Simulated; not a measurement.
# Cost against result

Saddle point of CH5BCl2, closed shell (BHCl₂ ([Cl][BH][Cl]) + CH₄ → CH₃BCl₂ ([CH3][B]([Cl])[Cl]) + H₂; bonds formed: B1–C6, H2–H5; bonds broken: B1–H2, H5–C6), PBE0-D4/def2-TZVP structure:

```xyz
9
angstrom
B -0.7932 0.0322 -0.1549
H -1.2456 -0.6503 0.8419
Cl -1.1942 -0.9062 -1.6332
Cl -1.4174 1.7038 0.0527
H -0.1692 -0.5245 0.7898
C 0.9371 0.0400 0.0621
H 1.3128 0.5909 0.9257
H 1.4419 -0.9205 -0.0516
H 1.1281 0.6347 -0.8322
```

Barriers are electronic and count from the start structure reached by relaxing down the imaginary mode.

Computed with an electronic-structure code (basis: as named in each row); correlated methods freeze the cores. B3LYP uses VWN-RPA correlation. Extrapolation: Hartree–Fock as exp(−7.88 √X), correlation as X^−2.97.

Times are rough, for one single point on 4 threads of a shared host (Oxide Virtual Turin-like).

The estimate by CCSD(T) at an estimated basis limit (MP2 extrapolated from triple and quadruple zeta, plus CCSD(T) − MP2 in triple zeta) is 40.79 kcal/mol.

```tsv
method	basis	time (s)	barrier (kcal/mol)	method less estimate
HF	STO-3G	under 1	82.35	41.56
PBE-D4	STO-3G	under 1	52.80	12.01
SPW92	def2-SVP	under 1	19.86	-20.93
B3LYP-D4	6-31G	under 1	44.23	3.44
PBE-D4	def2-SVP	under 1	30.94	-9.85
PBE0-D4	def2-SVP	under 1	33.22	-7.57
SPW92	def2-TZVPP	1	21.79	-19.00
BLYP-D4	def2-TZVPP	1	40.85	0.06
PBE-D4	def2-TZVPP	2	32.85	-7.94
B3LYP-D4	def2-TZVPP	2	41.93	1.14
PBE0-D4	def2-TZVPP	2	35.00	-5.79
BHLYP-D4	def2-TZVPP	2	45.53	4.74
CCSD(T)	def2-SVP	2	44.71	3.92
r2SCAN-D4	def2-TZVPP	2	35.99	-4.80
CAM-B3LYP-D4	def2-TZVPP	2	41.53	0.74
wB97M-V	def2-SVP	2	36.92	-3.87
r2SCAN0-D4	def2-TZVPP	3	37.33	-3.46
RPA on PBE	def2-TZVPP	3	43.72	2.93
B2PLYP	def2-TZVPP	3	43.12	2.33
PBE-QIDH	def2-TZVPP	3	37.67	-3.13
B97M-V	def2-TZVPP	4	39.11	-1.68
wB97M-V	def2-TZVPP	4	39.63	-1.16
wB97X-V	def2-TZVPP	4	39.94	-0.85
MP2	def2-QZVPP	12	38.51	-2.29
CCSD(T)	def2-TZVPP	36	42.18	1.39
```

All methods are single points on the PBE0-D4 structures.

The T1 diagnostic stays at or below 0.011.

Labels in which every atom is bracketed show which atoms are joined, not bond orders.
